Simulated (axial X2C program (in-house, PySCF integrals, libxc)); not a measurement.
**Outer orbitals of SgSi at 2.298 Å, r2SCAN0**

Computed with an in-house all-electron X2C program for linear molecules (integrals from PySCF). Spin-free means the one-electron spin-free X2C Hamiltonian; two-component (2c) means X2C with spin–orbit coupling and atomic mean-field two-electron Coulomb and Gaunt terms, so the difference of the two also holds small scalar two-electron terms. Basis: Sg dyall-v2z [12s14p10d8f], Si dyall-v2z [7s7p1d] (cores contracted in-house); Gaussian nuclei, density fitting, unrestricted open shells. Masses: Sg 269 u (mass number), Si 27.977 u.

The distance is close to the 2c PBE0 minimum; the highest filled and lowest empty levels are listed.

Spin-free orbitals, state M_S = 1, Λ = 2 (beyond evenly filled blocks: σα, δ+α) (Löwdin shares):

```tsv
symmetry	occupied	ε (eV)	atomic character
φ-α	yes	-33.54	100% Sg f
δ+α	yes	-33.35	100% Sg f
φ-β	yes	-33.32	100% Sg f
φ+β	yes	-33.32	100% Sg f
δ-α	yes	-33.30	100% Sg f
σα	yes	-33.28	100% Sg f
π+α	yes	-33.27	100% Sg f
π-α	yes	-33.26	100% Sg f
δ-β	yes	-33.10	100% Sg f
δ+β	yes	-33.10	100% Sg f
π-β	yes	-32.98	100% Sg f
π+β	yes	-32.98	100% Sg f
σβ	yes	-32.94	100% Sg f
σβ	yes	-12.41	61% Si s, 19% Sg s, 10% Sg d
σα	yes	-12.40	53% Si s, 24% Sg s, 13% Sg d
σα	yes	-7.99	52% Sg s, 18% Si p, 15% Sg d
σβ	yes	-6.66	44% Sg s, 35% Si p, 10% Sg p
σα	yes	-6.46	53% Sg d, 31% Si p, 10% Si s
π+α	yes	-6.34	78% Sg d, 18% Si p, 2% Si d
π-α	yes	-6.25	78% Sg d, 19% Si p, 2% Si d
δ+α	yes	-6.23	100% Sg d
π-β	yes	-5.80	48% Sg d, 44% Si p, 5% Sg p
π+β	yes	-5.80	48% Sg d, 44% Si p, 5% Sg p
δ-α	no	-3.56	100% Sg d
σβ	no	-2.71	49% Sg d, 23% Si p, 21% Sg s
π+α	no	-1.95	52% Sg p, 34% Si p, 13% Sg d
π-α	no	-1.87	50% Sg p, 34% Si p, 14% Sg d
```

Spinors with spin–orbit coupling (state Ω = 1):

| ω | occupied | ε (eV) | atomic character | λ mixture |
| --- | --- | --- | --- | --- |
| -7/2 | yes | -31.58 | 100% Sg f | 100% φ |
| -5/2 | yes | -31.37 | 100% Sg f | 85% δ, 15% φ |
| 7/2 | yes | -31.36 | 100% Sg f | 100% φ |
| -3/2 | yes | -31.28 | 100% Sg f | 69% π, 31% δ |
| 5/2 | yes | -31.24 | 100% Sg f | 89% δ, 11% φ |
| -1/2 | yes | -31.23 | 100% Sg f | 53% σ, 47% π |
| 1/2 | yes | -31.16 | 100% Sg f | 61% σ, 39% π |
| 3/2 | yes | -31.16 | 100% Sg f | 75% π, 25% δ |
| 1/2 | yes | -12.58 | 60% Si s, 18% Sg s, 10% Sg d | 100% σ, 0% π |
| -1/2 | yes | -12.34 | 52% Si s, 24% Sg s, 13% Sg d | 100% σ, 0% π |
| -1/2 | yes | -7.93 | 52% Sg s, 18% Si p, 14% Sg d | 99% σ, 1% π |
| 3/2 | yes | -6.79 | 96% Sg d, 3% Si p | 89% δ, 11% π |
| 1/2 | yes | -6.73 | 36% Sg s, 36% Si p, 10% Sg d | 91% σ, 9% π |
| 1/2 | yes | -6.66 | 72% Sg d, 14% Si p, 10% Sg s | 83% π, 17% σ |
| -1/2 | yes | -6.65 | 52% Sg d, 32% Si p, 10% Si s | 76% σ, 24% π |
| -3/2 | yes | -6.12 | 80% Sg d, 17% Si p | 94% π, 6% δ |
| -1/2 | yes | -5.81 | 46% Sg d, 43% Si p, 6% Sg p | 76% π, 24% σ |
| 3/2 | yes | -5.62 | 47% Si p, 45% Sg d, 5% Sg p | 90% π, 10% δ |
| -5/2 | no | -2.94 | 100% Sg d | 100% δ |
| 1/2 | no | -2.87 | 31% Sg p, 26% Sg d, 25% Si p | 67% σ, 33% π |
| 1/2 | no | -2.56 | 34% Sg p, 34% Sg d, 26% Si p | 59% π, 41% σ |
| -1/2 | no | -2.16 | 49% Sg p, 26% Sg d, 20% Si p | 54% π, 46% σ |

Question: How does the gap between the highest filled and lowest empty level change from the spin-free to the 2c table?

Answer: From 2.24 to 2.68 eV at r2SCAN0, a change of 0.44 eV.

Mulliken charges and populations of the two-component result (they depend on the basis, above all on diffuse functions):

Sg -0.04 e (s 13.59 p 30.23 d 34.21 f 28.02), Si 0.04 e (s 5.80 p 8.08 d 0.08). ⟨Lz⟩ = 1.84 ħ and ⟨Sz⟩ = -0.84 ħ (-1.15 and 0.31 on the two atoms), which add up to Ω.

The state is one determinant whose occupation by symmetry is held fixed; it was picked as the lowest of a PBE0 search that is not exhaustive. Density functionals use the spin component along the axis (collinear). Other states lie close and PBE0, whose exact exchange favours high spin, may order them wrongly; the determinant shown need not be the ground state. The nearest other spin-free determinant of the search, M_S = 2, Λ = 1, lies 0.07 eV up at the distance of the search. The functionals have no current-density term, which raises determinants with orbital currents, atoms included. With several unpaired electrons one determinant need not be a pure state. The determinant is spin-polarised beyond a pure state at some levels (its spin-free form has ⟨S²⟩ too high), which makes Re and μ there less reliable.

Cost: 3 timed runs behind this (inputs of 2 atoms) took 18 s to 2.6 min of wall time each, on one thread (processor not recorded).
